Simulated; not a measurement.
Values are calculated unless marked as measured or tabulated.
Tc, 43 electrons, occupied as [Ar] 3d10 4s2 4p5.5 4d5 5s2 5d0.5 (fractional occupations, a model configuration). Level of theory: Dirac Kohn-Sham, PBE, spin-unpolarised, spherical densities, point nucleus; open shells fill j = l - 1/2 first (a radial shooting solver on a logarithmic mesh with Libxc functionals).

Normalised radial functions P(r) = r R(r) (large component), r in bohr:

```
   r/bohr * 4s1/2 (the largest magnitude, 1.13, reaches the edge; | marks zero)
 0.001376                             |*
 0.002278                             | *
 0.003771                             |  *
 0.006242                             |   *
  0.01033                             |    *
   0.0171                             |     *
  0.02831                             |   *
  0.04687                            *|
  0.07758                     *       |
   0.1284                     *       |
   0.2126                             |      *
   0.3547                             |             *
   0.5872                   *         |
    0.972  *                          |
    1.609                *            |
    2.663                           * |
    4.409                             *
    7.298                             *
    12.08                             *
       20                             *
     33.1                             *
```

4s1/2: eigenvalue -78.376 eV, 3 radial nodes at r = 0.0434, 0.175, 0.496 bohr, <r> = 1.05 bohr, 90 % of the charge inside 1.53 bohr.

The run behind this took 0.14 s (wall time) on one thread (processor not recorded).
